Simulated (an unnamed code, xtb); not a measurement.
## C4H9BO2: which of two isomers lies lower

We compare a, `CB1OCCCO1`, a singlet, with b, `C[C@@H]1C[C@H]1B(O)O`, a singlet. Both are isolated molecules in the gas phase, relaxed with r2SCAN-D4/def2-SVP; the shapes shown needn't be the lowest conformers.

a (Å):

```
atom    x (Å)    y (Å)    z (Å)
   C  -0.7352   3.1821   0.5255
   C  -1.5428  -0.5876   0.3884
   C  -0.2412  -1.0444   1.0260
   C   0.9195  -0.3057   0.3807
   B  -0.5478   1.6258   0.4468
   O  -1.6631   0.8271   0.4231
   O   0.7188   1.1004   0.4172
   H  -1.4634   3.5305  -0.2245
   H   0.2111   3.7239   0.3858
   H  -1.1497   3.4639   1.5085
   H  -2.4159  -1.0114   0.9115
   H  -1.5941  -0.9272  -0.6640
   H  -0.1165  -2.1344   0.9141
   H  -0.2630  -0.8234   2.1082
   H   1.8693  -0.5216   0.8970
   H   1.0387  -0.6236  -0.6728
```

b (Å):

```yaml
atoms:
  - { symbol: C, position_ang: [1.8239, -0.9025, -0.1905] }
  - { symbol: C, position_ang: [1.1179, 0.3363, 0.2987] }
  - { symbol: C, position_ang: [1.2839, 0.8004, 1.7068] }
  - { symbol: C, position_ang: [-0.0514, 0.2155, 1.2688] }
  - { symbol: B, position_ang: [-1.2944, 1.1410, 1.0921] }
  - { symbol: O, position_ang: [-1.2021, 2.4564, 0.7028] }
  - { symbol: O, position_ang: [-2.5408, 0.6358, 1.3169] }
  - { symbol: H, position_ang: [1.2785, -1.3716, -1.0256] }
  - { symbol: H, position_ang: [1.9056, -1.6486, 0.6162] }
  - { symbol: H, position_ang: [2.8442, -0.6729, -0.5405] }
  - { symbol: H, position_ang: [1.0159, 1.1244, -0.4617] }
  - { symbol: H, position_ang: [1.9061, 0.1929, 2.3726] }
  - { symbol: H, position_ang: [1.3367, 1.8756, 1.9174] }
  - { symbol: H, position_ang: [-0.2510, -0.8043, 1.6192] }
  - { symbol: H, position_ang: [-0.2941, 2.7521, 0.5690] }
  - { symbol: H, position_ang: [-3.2193, 1.3076, 1.1641] }
```

Quicker runs give these differences E(b) − E(a): GFN2-xTB +63.8 kJ/mol; HF/STO-3G +189.0 kJ/mol (at GFN2-xTB geometries); r2SCAN-D4/def2-SVP//GFN2-xTB +24.9 kJ/mol.

Estimate E(b) − E(a) at the level CCSD(T)/def2-SVP + ΔMP2/def2-TZVPP.

Calculated at CCSD(T)/def2-SVP + ΔMP2/def2-TZVPP: E(b) − E(a) = +13.0 kJ/mol, so structure a lies lower.

The same difference at several levels:

```tsv
level	geometry	E(b) − E(a) (kJ/mol)	departure from the last row (kJ/mol)	job, with rough time for the two
GFN2-xTB	GFN2-xTB	+63.8	+50.8	optimisation
HF/STO-3G	GFN2-xTB	+189.0	+176.0	single point, 0.36 s
r2SCAN-D4/def2-SVP//GFN2-xTB	GFN2-xTB	+24.9	+11.9	single point, 4.1 s
r2SCAN-D4/def2-SVP	r2SCAN-D4/def2-SVP	+24.4	+11.4	optimisation, 30 s
HF/def2-SVP	r2SCAN-D4/def2-SVP	+33.4	+20.4	part of the CCSD(T) run
MP2/def2-SVP	r2SCAN-D4/def2-SVP	+1.9	−11.1	part of the CCSD(T) run
CCSD(T)/def2-SVP	r2SCAN-D4/def2-SVP	+17.4	+4.4	single point
CCSD(T)/def2-SVP + ΔMP2/def2-TZVPP	r2SCAN-D4/def2-SVP	+13.0		single point, 90 s
```

As drawn, b has 2 C–C, 2 O–H in place of 2 C–O, 2 C–H. Structure a has a 6-membered ring, b a 3-membered ring.

MP2/def2-SVP finds them nearly level. The largest departure from CCSD(T)/def2-SVP + ΔMP2/def2-TZVPP is that of HF/STO-3G, 176.0 kJ/mol. The last row adds to CCSD(T) the change of the MP2 difference between the two basis sets, here −4.4 kJ/mol.

With thermal terms from frequencies at re-optimised GFN2-xTB minima (ideal gas, soft modes damped towards free rotors, one conformer each, 298.15 K, 1 atm): the zero-point term adds −2.7 kJ/mol; ΔH is +11.8 and ΔG +9.3 kJ/mol.

The correlated steps freeze 7 core orbitals. Mirror images aren't counted in ΔG. Run with the unnamed code, xtb 6.7.1; the last row on 4 threads of Arm Neoverse V1 on a shared host.

Wall time of the runs with 16 atoms in the input: unnamed code (10 runs), 0.18 to 36 s each. They ran on 4 threads of Arm Neoverse V1. The times give a sense of scale. The machines were shared, so the times are rough. The unnamed code was a development build.
